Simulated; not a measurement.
A trace of molecular dynamics of a periodic cell of 20 atoms, Th$_{18}$HCl (surface Th(111), adsorbate HCl, incident energy 0.2 eV, 0° from the normal).

Theory: DFT LDA, scalar-relativistic, plane waves, PAW. Settings: accuracy low, cutoff 420 eV, k mesh 2x1x1, fermi-dirac smearing 0.05 eV, no spin polarisation.

```
ensemble            : NVE (velocity Verlet)
starting velocities : zero, but for any typed in the input
atoms held          : 1 to 6
seed                : 842220
```

```csv
time (fs),T (K),potential energy less start (eV),conserved less start (meV/atom)
0.0,111,0.000,0.00
3.8,112,-0.002,0.00
7.5,112,-0.003,0.00
11.2,113,-0.004,0.00
15.0,115,-0.009,0.00
18.8,117,-0.011,0.00
22.5,119,-0.015,0.00
26.2,122,-0.021,0.00
30.0,125,-0.025,0.00
33.8,128,-0.031,0.00
37.5,132,-0.039,0.00
41.2,135,-0.045,0.00
45.0,140,-0.053,0.00
48.8,145,-0.062,0.00
52.5,149,-0.069,0.00
56.2,154,-0.079,0.00
60.0,160,-0.089,0.00
63.8,164,-0.097,0.00
67.5,170,-0.109,0.00
71.2,176,-0.119,0.00
75.0,182,-0.129,0.00
78.8,189,-0.141,0.00
82.5,195,-0.153,0.00
86.2,201,-0.163,0.00
90.0,208,-0.177,0.00
93.8,215,-0.188,0.00
97.5,221,-0.200,0.00
101.2,228,-0.214,0.00
105.0,235,-0.225,0.00
```

Is this trajectory sound?

The conserved energy stayed within 0.0033 meV per atom of its start (net change -0.0014 meV per atom), so the integration is sound. A run of 0.1 ps of so small a system gives no equilibrium averages. Limits of this set-up: coarse k mesh, slab without dipole correction, no dispersion correction for a molecule that may bind weakly, low accuracy level. The time step was 0.75 fs.

Time of the run: 27 min on 2 CPU threads of a shared host.
